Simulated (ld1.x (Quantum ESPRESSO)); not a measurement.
**Building the TM potential for einsteinium (PBE, scalar-relativistic).**

einsteinium (Es), norm-conserving Troullier–Martins (Kleinman–Bylander form), made with ld1.x (Quantum ESPRESSO) 7.5 (PBE, scalar-relativistic). Core [Xe] 4f14 5d10 5f10, reference 6s2 6p6 6d1 7s1 7p0 (charge +1). Waves: 6s (bound): rc 1.85 bohr; 6p (bound): rc 2.10 bohr; 6d (bound): rc 3.15 bohr. Local part: the d channel. Core correction: a·sin(br)/r model core inside 1.25 bohr.

Occupied shells without a wave of their own: 7s. They enter only through the test configuration that unscreens the potential, and ld1.x also counts them in the model core charge.

Poles of the logarithmic derivatives, all-electron (AE) and pseudo (PS). s: poles at -5.0, 0.4 (AE) and -5.0, -0.1, 3.2 (PS) Ry. p: poles at -2.5, 1.9 (AE) and -2.5, 1.7 (PS) Ry. d: poles at -0.1, 4.1 (AE) and -0.1, 3.8 (PS) Ry. Test radius 3.40 bohr.

- Cutoffs needed: 45 Ry and 80 Ry (the cutoffs (Ry, on a coarse ladder) from which the occupation-weighted sum of valence levels, in a spherical-Bessel basis at the reference potential, stays within 10 and 1 mRy of its value at 400 Ry)
- Ghost test: no extra level below or beside the all-electron valence levels (s, p, d, f tested) (spherical-Bessel basis up to 400 Ry, 20 bohr box)
- Largest excitation error: -2998 meV (all-electron minus pseudo) for 6s2 6p6 6d0 7s0 7p0, out of 7 test configurations

The potential misses its own reference levels by up to 1.5 eV, so it is not fit for use. ld1.x takes every shell without a wave as core, so the model core holds the 7s electrons as well and exchange and correlation see them twice. This cancels in the reference configuration, but the file is broken for other ones, and its errors say nothing about a proper core correction.

Cost: the run behind this took 3.7 s (wall time) on one thread (processor not recorded).
